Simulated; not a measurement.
Reactions of AlCl₂HSe (`[Cl][Al]([Cl])[SeH]`).

Isolated molecules relaxed with PBE0-D4/def2-TZVP; ΔE leaves out vibrations. CCSD(T)/CBS is the MP2 limit (def2-TZVPP, def2-QZVPP) plus CCSD(T) − MP2 in def2-TZVPP, frozen cores. This one scheme is used for every species. DFT in def2-TZVPP. def2 core potentials past Kr. For Br, Ge, I, Se outer-core shells are correlated without core-valence functions, which leaves a few kJ/mol of doubt a bond. Scalar relativity is left out up to krypton. One conformer a species, not always the lowest.

```tsv
reaction	CCSD/CBS(def2) (kcal/mol)	PBE-D4 (kcal/mol)
`[Cl][Al]([Cl])[SeH]` + `CCO` → `CC[O][Al]([Cl])[Cl]` + H₂Se	-3.4	-1.5
`[Cl][Al]([Cl])[SeH]` + `CCNC` → `CC[N](C)[Al]([Cl])[Cl]` + H₂Se	7.2	7.4
`[Cl][Al]([Cl])[SeH]` + `FC(F)(F)C1=CC(C(F)(F)F)=[O+][Al-]([F])([F])[O]1` → `FC(F)(F)C1=CC(C(F)(F)F)=[O+][Al-]([Cl])([Cl])[O]1` + `[F][Al]([F])[SeH]`	0.6	1.0
`[Cl][Al]([Cl])[SeH]` + `C1=NCC1` → `[SeH]C1CC=N1` + `[Cl][AlH][Cl]`	38.0	36.6
`[Cl][Al]([Cl])[SeH]` + HBr → `[Cl][Al]([Cl])[Br]` + H₂Se	-8.6	-7.0
`[Cl][Al]([Cl])[SeH]` + `[SiH3]B1CN1` → `[SiH3]B1NC1[SeH]` + `[Cl][AlH][Cl]`	36.7	34.5
`[Cl][Al]([Cl])[SeH]` + HI → `[Cl][Al]([Cl])[I]` + H₂Se	-6.6	-5.5
`[Cl][Al]([Cl])[SeH]` + `C[O][GeH]([F])[F]` → `C[O][Ge]([F])([F])[SeH]` + `[Cl][AlH][Cl]`	15.7	14.0
`[Cl][Al]([Cl])[SeH]` + `C[O][GeH3]` → `C[O][GeH2][SeH]` + `[Cl][AlH][Cl]`	11.9	10.6
`[Cl][Al]([Cl])[SeH]` + `CBF` → `CB(F)[SeH]` + `[Cl][AlH][Cl]`	12.3	10.3
```

(1) Give the CCSD(T)/CBS values in the same order. (An estimate is asked.)

Largest T1 diagnostic: 0.015, for `FC(F)(F)C1=CC(C(F)(F)F)=[O+][Al-]([F])([F])[O]1`.

## Answers

(1) The program gave: -3.1, 6.8, 0.5, 37.5, -8.2, 36.1, -6.5, 15.6, 11.8, 12.0 kcal/mol.

Wall times of runs on species here (2 to 17 atoms): PBE-D4/def2-TZVPP single point (24 runs), 0.4 to 15 s each on 2 to 11 threads, plus one NVIDIA H100 GPU for 4 of the runs; PBE0-D4/def2-TZVP vibrational analysis (19 runs), 3.5 s to 3.4 min each on 2 to 4 threads. They ran on various AMD EPYC, Arm Neoverse and Intel Xeon processors (where recorded). Some hosts and some GPUs were shared, so the times are rough. The program was a development build.
